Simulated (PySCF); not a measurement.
Work out the structure from these simulated measurements.

Formula: C4H5F3OS.

* 13C NMR: chemical shifts (computed TMS as zero) by class: 197.7 (1 C), 125.6 (1 C), 29.6 (1 C), 16.8 (1 C) ppm [GIAO B97-2/pcSseg-2]
* 1H NMR: chemical shifts (computed TMS as zero) by class: 2.94 (2 H), 1.24 (3 H) ppm [GIAO B97-2/pcSseg-2]
* NMR, other nuclei: isotropic shieldings of nuclei other than C and H, by class: -240 (1 O), 264 (3 F), 295 (1 S) ppm [GIAO B97-2/pcSseg-2]
* Dipole: 3.17 D [B97-2/pcSseg-2]
* Rotational structure: rotational constants A, B, C: 2.742, 0.833, 0.763 GHz [PBE0-D3(BJ)/def2-TZVP]

Gas-phase values; electronic properties from PySCF, density fitting. Levels stand in brackets. One conformer (not necessarily the lowest) at the PBE0-D3(BJ)/def2-TZVP geometry, without solvent, vibrations or thermal averaging. NMR classes are plain means over equivalent atoms (diastereotopic ones count apart unless rotation or inversion swaps them), as if these changed places fast.

Task: Propose a structure and show how it fits.

Result: Numbering: `[CH3:1][CH2:2][S:3][C:4](=[O:5])[C:6]([F:7])([F:8])[F:9]`. Its formula, C4H5F3OS, gives 1 degree of unsaturation: 0 rings and 1 π bond in the structure found. 4 carbons fall into 4 classes; from least to most shielded: thioester carbonyl carbon [C4] (197.7 ppm), CF3 carbon [C6] (125.6 ppm), sp3 carbon bound to sulfur [C2] (29.6 ppm), methyl carbon [C1] (16.8 ppm). Hydrogen classes from least to most shielded: 2 H on an sp3 carbon bound to sulfur, C2 (2.94 ppm, a mean of values up to 1.0 ppm apart in this geometry), 3 H on a methyl carbon, C1 (1.24 ppm). The other shieldings belong to: -240 ppm, carbonyl oxygen [O5]; 264 ppm, fluorine of a CF3 group [F7/F8/F9]; 295 ppm, sulfur bonded to 2 C [S3]. The optimised geometry has point group C1 and is an asymmetric top. Structure: `CCSC(=O)C(F)(F)F`. The assignments are read from this structure; whether some other isomer fits the data as well wasn't checked.

The values belong to the conformer `[CH3:1][CH2:2][S:3][C:4](=[O:5])[C:6]([F:7])([F:8])[F:9]`: C1–C2–S3–C4 -82°, C2–S3–C4–O5 -2°, S3–C4–C6–F7 -121°.

Wall times with 14 atoms in the input: B97-2/pcSseg-2 NMR shielding, 27 s; PBE0-D3(BJ)/def2-TZVP geometry optimisation, 5.2 min. They ran on 2 threads of AMD EPYC 9R45. This isn't a like-for-like benchmark. The hosts were shared with other jobs, which can slow a run.
